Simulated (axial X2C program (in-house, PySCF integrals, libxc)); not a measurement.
CnS: a run with one poor setting

Calculated with an in-house relativistic program for diatomic molecules. Spin-free means the one-electron spin-free X2C Hamiltonian. Basis: Cn dyall-v2z [12s14p11d8f], S dyall-v2z [6s7p1d] (cores contracted in-house); Gaussian nuclei, density fitting, unrestricted open shells. Masses: Cn 285 u (mass number), S 31.972 u.

One setting of this run was spoiled on purpose, so its numbers are not properties of CnS. Level: PW91, without spin–orbit coupling; state M_S = 0, Λ = 0 (closed shell).

```csv
R (Å),E − E(lowest point) (eV),SCF iterations
1.918,2.4159,11
2.007,1.2317,10
2.073,0.6674,10
2.139,0.3071,10
2.205,0.1004,10
2.282,0.0000,9
2.359,0.0045,8
2.459,0.1047,9
2.580,0.2969,9
2.756,0.5911,9
```

Fit: Re 2.315 Å, ωe 370.5 cm⁻¹, residual 0.96 microhartree, De -0.23 eV.

Output at the reference distance:

```
spin-free X2C-1e  PW91
basis functions 197  fitting functions 471  grid points 5081
iter        total energy     max residual
   1     -47434.053730244     9.97e-01
   2     -47434.065504696     3.95e-02
   3     -47434.033281340     5.12e-02
   4     -47434.054552422     2.87e-02
   5     -47434.074074215     6.42e-03
   6     -47434.074786447     1.31e-03
   7     -47434.074804649     5.14e-04
   8     -47434.074811978     5.13e-05
   9     -47434.074812012     5.27e-06
  10     -47434.074812013     4.69e-07
converged
one-electron -64613.71544439  Coulomb 17498.97389103  exact exchange 0.00000000  xc functional -749.39473800  nuclear repulsion 430.06147935
```

Task: Which setting was spoiled?
A. virtual space cut too low
B. integration grid too coarse
C. an excited determinant was followed
D. density fitting set too sparse
E. too few iterations allowed

Result: D. Density fitting set too sparse: ratio 6 between fitting exponents against the usual 2.

Time and hardware: of two timed runs behind this (inputs of 2 atoms), the shorter needed 2.5 s of wall time and the longer 31 s, on one thread of Arm Neoverse V1. The hosts were shared with other jobs, which can slow a run.
